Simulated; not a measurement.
The berkelium ion Bk+ inside a hard spherical wall (all orbitals vanish at R), configuration held at [Rn] 5f9 7s1 and not refilled when levels cross. Calculated with a radial shooting solver on a logarithmic mesh with Libxc functionals: scalar-relativistic Kohn-Sham, PBE, spin-polarised, spherical densities, finite nucleus; open shells are filled with parallel spins first (spin-orbit coupling, left out, can overturn this in heavy ions); Fermi nuclear charge, rms radius 5.82 fm (estimated from 0.836 A^(1/3) + 0.57 fm). Eigenvalues in eV for spin up, with the zero of energy where the potential of the charges vanishes at infinity; a dash marks a level that is unbound or too diffuse for the functional's potential to be trusted. A positive occupied level is held by the wall or, in an anion where self-interaction has pushed it up, behind a barrier. The pressure on the wall is -dE/dV.

\begin{tabular}{lrrrrrrrrr}
R (bohr) & E (hartree) & kinetic (hartree) & e(6s) & e(6p) & e(5f) & e(7s) & e(6d, empty) & e(7p, empty) & pressure (GPa) \\ \hline
free & -32048.0188 & 38540.700 & -61.879 & -31.099 & -11.201 & -9.648 & -7.022 & -5.391 & 0 \\
12 & -32048.0188 & 38540.700 & -61.878 & -31.098 & -11.200 & -9.647 & -7.021 & -5.375 & 0.000266 \\
10 & -32048.0186 & 38540.703 & -61.866 & -31.086 & -11.188 & -9.636 & -7.008 & -5.285 & 0.00623 \\
8 & -32048.0161 & 38540.729 & -61.766 & -30.990 & -11.090 & -9.514 & -6.894 & -4.785 & 0.127 \\
7 & -32048.0093 & 38540.782 & -61.592 & -30.824 & -10.918 & -9.248 & -6.681 & -4.001 & 0.553 \\
5 & -32047.9107 & 38541.343 & -60.316 & -29.658 & -9.622 & -6.298 & -4.825 & 2.198 & 12.8 \\
3.5 & -32047.0905 & 38545.506 & -55.040 & -24.594 & -3.788 & 10.172 & 3.946 & 28.310 & 296 \\
2 & -32028.4878 & 38621.752 & -4.416 & 39.271 & 48.940 & 188.90 & 97.467 & 247.94 & 28400 \\
1.5 & -31970.8857 & 38829.226 & 115.80 & 193.30 & 139.24 & 531.08 & 291.20 & 633.04 & 246000 \\
\end{tabular}

Timing: 9 timed runs behind this took 0.28 to 0.37 s of wall time each (median 0.34 s), on one thread (processor not recorded).
